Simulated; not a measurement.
Reaction (ligand exchange at a B–C bond): `BC#CN` + `Cl[SiH]1N[SiH2]1` → `BN1[SiH2][SiH]1Cl` + `C#CN`

Program: an electronic-structure code. Geometries: PBE0-D4/def2-TZVP. ΔE: electronic, gas phase. CCSD(T)/CBS adds triple-zeta CCSD(T) − MP2 to the extrapolated MP2 energy (def2 sets, frozen cores). This one scheme is used for every species. DFT in def2-TZVPP. B3LYP here is the variant with VWN-RPA as its local correlation; programs differ in this. One conformer a species, not always the lowest.

Problem. Is it downhill or uphill in electronic energy at CCSD(T)/CBS, and by how much? (Estimate.)

Solution. Computed: Downhill: ΔE = -32.2 kJ/mol.

Problem. What do these levels give: B97M-V, CAM-B3LYP-D4, B3LYP, BHLYP, LC-ωPBE, MP2/def2-QZVPP? (Estimate.)

Solution. The calculation gave: B97M-V -6.8, CAM-B3LYP-D4 -24.5, B3LYP -14.7, BHLYP -21.5, LC-ωPBE -23.2, MP2/def2-QZVPP -35.5 kJ/mol.

Largest T1 diagnostic among the species: 0.015.

The D4 term adds −5.1 kJ/mol with B3LYP and −2.9 kJ/mol with PBE0; it sums over pairs of atoms, weighted by their polarisabilities, and B3LYP, whose exchange is more repulsive, gets the larger term. At CCSD(T), def2-SVP lies −7.8 kJ/mol from the extrapolated value and def2-TZVPP −1.4 kJ/mol.

Wall times of runs on species here (6 to 10 atoms): CCSD(T)/def2-SVP single point (4 runs), 0.4 to 3.4 s each on 2 to 4 threads; CCSD(T)/def2-QZVPP single point, 2.9 min on 2 threads. They ran on Arm Neoverse V1 or Arm Neoverse V2 (where recorded). Some hosts were shared, so the times are rough. The program was a development build.
